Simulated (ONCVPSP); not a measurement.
# Pseudopotential generation for Ga: ONCV, PBE, fully relativistic.

* Element: Ga (Z = 31)
* Generator: ONCVPSP 4.0.1
* Type: optimised norm-conserving Vanderbilt (ONCV)
* Functional: PBE
* Relativity: fully relativistic
* Frozen core: [Ar]
* Valence charge: 13
* Reference configuration: 3d10 4s2 4p1
* Partial waves: 4s: rc 1.40 bohr, ncon 4, nbas 8, qcut 5.2 1/bohr, 2 projectors, debl 3.2 Ha; 4p: rc 2.60 bohr, ncon 4, nbas 8, qcut 3 1/bohr, 2 projectors, debl 1.4 Ha; 3d: rc 1.00 bohr, ncon 3, nbas 8, qcut 13.1 1/bohr, 2 projectors, debl 1.4 Ha
* Local potential: polynomial inside 0.80 bohr (lpopt 1, dvloc0 -1 Ha)
* Core correction: none

Open shells are filled in proportion to 2j + 1.

All-electron outer shells of the reference configuration (PBE, scalar-relativistic, ld1.x):

```csv
shell,level (eV),outermost node (bohr),outermost maximum (bohr)
3s,-148.13,0.27,0.56
3p,-98.86,0.24,0.56
3d,-19.15,–,0.53
4s,-8.95,0.81,1.90
4p,-2.58,0.87,2.53
```

Does the generator finish with these settings?

No. ONCVPSP 4.0.1 stopped with "optimize: ERROR ps0norm > uunorm, code will stop": the continuity conditions at rc already need more norm inside rc than the all-electron wave has, so norm conservation cannot be met. It happened in the s channel.

Cost: the ONCVPSP run behind this lasted 0.34 s of wall time on one thread (processor not recorded).
